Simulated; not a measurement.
Results at the PBE0-D4/def2-TZVP geometry: LUMO energy (PBE0/def2-TZVPP) 0.65 eV; HOMO energy (ωB97M-V/def2-TZVPP) -9.88 eV; HOMO energy (B3LYP/def2-TZVPP) -7.30 eV.

Each molecule was computed in one conformer, which needn't be the lowest.

Question: Which molecule gave them?
A. `C[O][AlH][GeH3]`
B. `B[CH2][GeH2][NH2]`
C. `CN[SiH](F)Br`
D. `[OH][Al]1[CH2][CH]1[SiH3]`

Answer: C. The others give `C[O][AlH][GeH3]`: -1.37, -9.48, -7.24; `B[CH2][GeH2][NH2]`: -0.90, -9.78, -7.22; `[OH][Al]1[CH2][CH]1[SiH3]`: -0.83, -8.03, -5.72.

B3LYP here is the variant with VWN-RPA as its local correlation; programs differ in this.

Wall-clock times of runs on species here: PBE0-D4/def2-TZVP relaxation (4 runs), 25 s to 2.3 min each. They ran on 4 threads of Arm Neoverse V1 or Intel Xeon Platinum 8581C. Shared hosts; development build.
